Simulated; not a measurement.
Cost and result for the atomization energy of C$_{2}$H$_{4}$GaNO (`O[C]1([GaH2])C=N1`) (9 atoms, 9 bonds).

Z-matrix (Å, degrees):
```
C
Ga 1 1.970
C 1 1.445 2 124.9
O 1 1.391 2 114.0 3 162.4
N 1 1.543 2 117.4 3 -58.0
H 2 1.563 1 121.1 3 -164.9
H 2 1.568 1 115.7 3 15.3
H 3 1.086 1 152.1 2 91.7
H 4 0.965 1 109.4 2 174.1
```

Charge 0, multiplicity 1. Correlated methods include outer-core shells of Ga, which these sets cover unevenly. Scalar relativity is left out up to krypton. All single points use the PBE0-D4/def2-TZVP geometry. It is one conformer, not always the lowest. Program: an electronic-structure code. All runs use 4 threads of an Arm Neoverse V1 on a shared host. Times are those of one run each, without the atoms' runs, and a repeat can differ threefold. Electronic energies, without spin–orbit coupling; frozen cores. CCSD(T)/CBS adds CCSD(T) − MP2 in def2-TZVPP to the MP2 limit, and its time is that of the two runs behind it. T1 = 0.013. With those shells the extrapolation isn't a true limit. B3LYP takes the VWN-RPA correlation (the form of Gaussian; ORCA's B3LYP/G). HSE06 is the plane-wave form, built on full-range PBE exchange.

CCSD(T)/CBS is a level of theory with its own doubt, some kJ/mol a heavy atom from the limit and from the frozen cores, so smaller differences don't rank the functionals.

```
                             level  functions  atomization (kJ/mol)  difference from CCSD(T)/CBS  per bond
            LDA (SPW92)/def2-TZVPP        228                3760.5                        602.7      67.0
             r2SCANh-D4/def2-TZVPP        228                3130.4                        -27.4      -3.0
               HSE06-D4/def2-TZVPP        228                3178.1                         20.3       2.3
                CCSD(T)/def2-TZVPP        228                3062.7                        -95.1     -10.6
 B3LYP-D4/def2-TZVPP (with forces)        228                3142.4                        -15.4      -1.7
                  CCSD(T)/def2-SVP        108                2964.0                       -193.8     -21.5
           CAM-B3LYP-D4/def2-TZVPP        228                3163.0                          5.2       0.6
                    MP2/def2-QZVPP        437                3217.9                         60.1       6.7
                 B2PLYP/def2-TZVPP        228                3116.5                        -41.3      -4.6
r2SCAN-D4/def2-TZVPP (with forces)        228                3167.8                         10.0       1.1
                 CCSD(T)/CBS(def2)          –                3157.8                          0.0       0.0
  ωB97M-V/def2-TZVPP (with forces)        228                3165.6                          7.8       0.9
                BLYP-D4/def2-TZVPP        228                3173.3                         15.5       1.7
```

Order the runs by time, with rough figures. (An estimate is asked.)

Computed: LDA (SPW92)/def2-TZVPP 1.1 s; BLYP-D4/def2-TZVPP 1.9 s; HSE06-D4/def2-TZVPP 3 s; CAM-B3LYP-D4/def2-TZVPP 3.3 s; B3LYP-D4/def2-TZVPP (with forces) 4.2 s; r2SCAN-D4/def2-TZVPP (with forces) 4.6 s; r2SCANh-D4/def2-TZVPP 4.9 s; B2PLYP/def2-TZVPP 5.5 s; CCSD(T)/def2-SVP 7 s; ωB97M-V/def2-TZVPP (with forces) 11 s; MP2/def2-QZVPP 23 s; CCSD(T)/def2-TZVPP 2.3 min; CCSD(T)/CBS(def2) 2.7 min.

In def2-TZVPP, CCSD(T) changes the Hartree–Fock value by +1047.3 kJ/mol (the triples alone add +77.9 kJ/mol) and MP2 changes it by +1145.8 kJ/mol; breaking electron pairs costs correlation energy, which Hartree–Fock lacks. The D4 term adds +31.0 kJ/mol with B3LYP and +16.0 kJ/mol with PBE0; it sums over pairs of atoms, weighted by their polarisabilities, and B3LYP, whose exchange is more repulsive, gets the larger term. From r2SCAN to r2SCAN0 (25 % exact exchange), in def2-TZVPP and without D4, the atomization energy moves by −91.8 kJ/mol: exact exchange takes away binding that semilocal exchange gives to molecules.
